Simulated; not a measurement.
Polarisability of the uranium ion U+, [Rn] 5f3 7s2, at imaginary frequency. Calculated with a radial shooting solver on a logarithmic mesh with Libxc functionals: scalar-relativistic Kohn-Sham, LDA (Slater exchange, Perdew-Wang correlation), spin-polarised, spherical densities, finite nucleus; open shells are filled with parallel spins first (spin-orbit coupling, left out, can overturn this in heavy ions); Fermi nuclear charge, rms radius 5.8571 fm. Response by self-consistent Sternheimer equations with the Hartree and adiabatic LDA kernel, the relativistic mass of each level held fixed and spin-orbit coupling left out.

w (hartree),alpha1(iw) (bohr^3)
0.00266,77.62
0.0143,77.22
0.0360,75.06
0.0697,68.91
0.118,57.36
0.186,42.55
0.280,28.93
0.413,19.02
0.605,12.51
0.892,8.138
1.35,5.026
2.12,2.812
3.59,1.354
6.94,0.5011
17.5,0.1125

Static values: alpha1 = 77.63 bohr^3 (11.50 angstrom^3; uncoupled 151.7).

Timing: the calculation behind this needed 2 s of wall time on one thread (processor not recorded).
